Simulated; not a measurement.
Reaction (silylene loss): `OC(=S)N[SiH3]` → `NC(O)=S` + `[SiH2]`

Isolated molecules relaxed with PBE0-D4/def2-TZVP; ΔE leaves out vibrations. CBS: MP2 limit from def2 TZ/QZ plus the TZ coupled-cluster correction, frozen cores. This one scheme is used for every species. Functionals use def2-TZVPP. Each species was taken in one conformer, which may not be the lowest.

| level | ΔE (kJ/mol) |
| --- | --- |
| PBE | 276.8 |
| CCSD/def2-TZVPP | 280.0 |

Q: What does CCSD(T)/CBS give? (An estimate is asked.)

A: Computed: +292.0 kJ/mol. The listed levels differ from it by -15.2, -12.0 kJ/mol.

Largest T1 diagnostic among the species: 0.016.

The D4 term adds +16.1 kJ/mol with B3LYP and +8.7 kJ/mol with PBE0; it sums over pairs of atoms, weighted by their polarisabilities, and B3LYP, whose exchange is more repulsive, gets the larger term. In def2-TZVPP, CCSD(T) changes the Hartree–Fock value by +16.0 kJ/mol (the triples alone add +5.6 kJ/mol) and MP2 changes it by +38.5 kJ/mol.

B3LYP here is the variant with VWN-RPA as its local correlation; programs differ in this.

CCSD(T)/CBS has its own doubt, a few kJ/mol and more with outer-core shells, so smaller differences from it don't rank the levels.

Wall-clock times of runs on species here (3 to 10 atoms): PBE0-D4/def2-TZVPP single point (3 runs), 0.25 to 2.9 s each; CCSD(T)/def2-TZVPP single point (3 runs), 0.35 s to 2.2 min each. They ran on 2 to 4 threads of Arm Neoverse V1 (where recorded). Some hosts were shared, and the program was a development build.
